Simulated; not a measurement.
Q: Cm41+, configuration [Kr] 4d10 4f9 (the NIST ground configuration). Calculated with a radial shooting solver on a logarithmic mesh with Libxc functionals: scalar-relativistic Kohn-Sham, LDA (Slater exchange, VWN5 correlation), spin-polarised, spherical densities, finite nucleus; open shells are filled with parallel spins first (spin-orbit coupling, left out, can overturn this in heavy ions); Fermi nuclear charge, rms radius 5.8153 fm. Some entries of the table are withheld. Estimate them.

orbital,occ.,eigenvalue (Ry),r(max) (bohr),<r^2> (bohr^2)
1s down,1,-9570.197,0.007518,0.0002320
1s up,1,-9570.195,0.007518,0.0002320
2s up,1,-1913.890,0.04522,0.003443
2s down,1,-1913.855,0.04522,0.003443
2p up,3,-1588.219,0.03909,0.003147
2p down,3,-1588.186,0.03909,0.003147
3s up,1,-574.8632,0.1282,0.02195
3s down,1,-574.2973,0.1281,0.02192
3p up,3,-485.1394,0.1319,0.02386
3p down,3,-484.5380,0.1318,0.02383
3d up,5,-412.4840,0.1079,0.01988
3d down,5,-412.0034,0.1078,0.01984
4s up,1,-227.7637,0.2808,0.09541
4s down,1,-226.9758,0.2808,0.09557
4p up,3,-197.2444,(1),0.1099
4p down,3,-196.5154,(2),0.1102
4d up,5,-169.0365,0.2994,0.1145
4d down,5,-168.3177,0.2996,0.1148
4f up,7,-141.2353,0.2512,0.1011
4f down,2,-140.4025,0.2516,0.1016

A: 
(1) 4p up r(max) (bohr): 0.3001
(2) 4p down r(max) (bohr): 0.3002

Time and hardware: the run behind this needed 0.19 s (wall time) on one thread (processor not recorded).
